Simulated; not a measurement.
Reactions of AlH6NOSi, SMILES `[OH][AlH][NH][SiH3]`.

Isolated molecules relaxed with PBE0-D4/def2-TZVP; ΔE leaves out vibrations. CCSD(T)/CBS is the MP2 limit (def2-TZVPP, def2-QZVPP) plus CCSD(T) − MP2 in def2-TZVPP, frozen cores. This one scheme is used for every species. Functionals use def2-TZVPP. B3LYP here is the variant with VWN-RPA as its local correlation; programs differ in this. def2 core potentials past Kr. For Se, Te outer-core shells are correlated without core-valence functions, which leaves a few kJ/mol of doubt a bond. Scalar relativity is left out up to krypton. Each species was taken in one conformer, which may not be the lowest.

```
                                                                               reaction  B3LYP-D4 (eV)  MP2/CBS(def2) (eV)  r2SCAN-D4 (eV)
`[OH][AlH][NH][SiH3]` + `CC([SiH3])(Cl)Cl` → `[SiH3]C([SiH3])(Cl)Cl` + `C[NH][AlH][OH]`           1.14                1.25            1.20
                   `[OH][AlH][NH][SiH3]` + `NB(N)O` → `NB(N)O[SiH3]` + `[NH2][AlH][OH]`          -0.47               -0.44           -0.44
  `[OH][AlH][NH][SiH3]` + `F[CH2][AlH][F]` → `[F][AlH][CH](F)[SiH3]` + `[NH2][AlH][OH]`           0.57                0.61            0.55
               `[OH][AlH][NH][SiH3]` + `C[CH2][AlH2]` → `[OH][AlH][AlH2]` + `CCN[SiH3]`           1.63                1.81            1.69
                   `[OH][AlH][NH][SiH3]` + `BC(=C)S` → `C=[C](S)[AlH][OH]` + `BN[SiH3]`          -0.28               -0.23           -0.26
          `[OH][AlH][NH][SiH3]` + `FC([SiH3])Cl` → `[AlH2][NH][SiH3]` + `O[SiH2]C(F)Cl`           0.44                0.45            0.45
               `[OH][AlH][NH][SiH3]` + `S[SiH2]Cl` → `[OH][AlH][Cl]` + `[SiH3]N[SiH2]S`          -0.37               -0.37           -0.36
          `[OH][AlH][NH][SiH3]` + `CB1B[SiH2]1` → `[SiH3]B1B[SiH2]1` + `C[NH][AlH][OH]`           1.39                1.32            1.36
           `[OH][AlH][NH][SiH3]` + `N[SiH2][SeH]` → `[OH][AlH][SiH2][SeH]` + `NN[SiH3]`           3.36                3.69            3.42
             `[OH][AlH][NH][SiH3]` + `[SiH3][TeH]` → `[SiH3][NH][AlH][TeH]` + `O[SiH3]`          -0.05               -0.11           -0.05
```

Problem. Give the CCSD(T)/CBS values in the same order. (Best estimate.)

Solution. Computed: 1.20, -0.44, 0.58, 1.65, -0.25, 0.44, -0.38, 1.30, 3.49, -0.10 eV.

Largest T1 diagnostic: 0.015, for `CB1B[SiH2]1`.

Wall-clock times of runs on species here (5 to 13 atoms): PBE0-D4/def2-TZVPP single point (29 runs), 0.9 to 10 s each on 2 to 4 threads; B3LYP-D4/def2-TZVPP single point (29 runs), 1.1 to 15 s each on 2 to 4 threads; MP2/def2-QZVPP single point (27 runs), 4.3 to 50 s each on 2 to 4 threads; PBE0-D4/def2-TZVP relaxation (29 runs), 6 s to 1.9 min each on 2 to 4 threads; PBE0-D4/def2-TZVP vibrational analysis (24 runs), 18 s to 5 min each on 2 to 4 threads; CCSD(T)/def2-QZVPP single point (2 runs), 4.5 s to 3.2 min each on 2 threads, plus one NVIDIA H100 GPU for one of the runs. They ran on various AMD EPYC, Arm Neoverse and Intel Xeon processors (where recorded). Some hosts and some GPUs were shared, so the times are rough. The program was a development build.
